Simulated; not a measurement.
Ideal-gas functions of H4O2SSiTe, SMILES `O[Si](O)(S)[TeH]` at 500 K and 1 bar, from a frequency run at PBE0-D4/def2-TZVP.

Molar mass 223.78 g/mol, point group C1 (symmetry number 1), electronic degeneracy 1, moments of inertia 182.746, 595.075, 639.064 u Å². Harmonic wavenumbers (cm⁻¹, unscaled): 73, 121, 153, 182, 205, 221, 272, 306, 319, 397, 524, 574, 726, 810, 866, 882, 969, 2157, 2718, 3892, 3894.

Use S(trans) = R[1.5 ln M + 2.5 ln T − 1.1517]; rotational temperatures θ = 24.2544 K / I; S(rot) = R[ln(√π/σ · √(T³/θAθBθC)) + 1.5]; for each mode x = 1.438777 ν̃/T, S = R[x/(eˣ − 1) − ln(1 − e⁻ˣ)] and H = RT x/(eˣ − 1); 1 cm⁻¹ = 0.0119627 kJ/mol; R = 8.31446 J/(mol·K).

Problem. By hand: the entropy, in J/(mol·K).

Solution. Translation 187.1. Rotation: θ = 0.1327, 0.0408, 0.038 K, giving 130.0. Vibration, mode by mode: 21.30, 17.13, 15.20, 13.79, 12.82, 12.22, 10.56, 9.64, 9.31, 7.65, 5.65, 5.03, 3.55, 2.94, 2.59, 2.50, 2.05, 0.12, 0.03, 0.00, 0.00, in all 154.1. Electronic 0.0. Sum 471.2 J/(mol·K).

Problem. By hand: H − E and G − E in kJ/mol, counted from the electronic energy.

Solution. Zero-point energy ½ × 20261 × 0.0119627 = 121.2; thermal vibration 38.2; translation, rotation and pV give 4 RT = 16.6. H − E = 176.0 kJ/mol, and G − E = 176.0 − 500 × 471.2/1000 = -59.6 kJ/mol.

Vibration gives 33 % of the entropy, 38.4 J/(mol·K) of it from the modes under 150 cm⁻¹: soft modes count most, and the harmonic formula is weakest for them. The sum counts one conformer and one mirror image; others add a mixing term.

Wall-clock times of runs on this molecule (9 atoms): PBE0-D4/def2-TZVP relaxation, 70 s; PBE0-D4/def2-TZVP vibrational analysis, 3.5 min. They ran on 4 threads of virtual AMD Turin. The hosts were shared, so the times are rough. The program was a development build.
